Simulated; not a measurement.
Species: CClNSi, SMILES `N#C[Si]Cl` (charge 0, multiplicity 1).

Problem. Give a relaxed geometry from the program with PBE0-D3(BJ)/def2-TZVP.

Solution. One answer among several that fit: the end point of this relaxation (other conformers can exist; outside a Z-matrix the atoms follow the SMILES, hydrogens last).
Cartesian coordinates (Å) in one orientation:
```xyz
4

N     -1.925    -0.415    -0.001
C     -0.857     0.027    -0.001
Si     0.756     1.007     0.000
Cl     2.027    -0.619     0.001
```
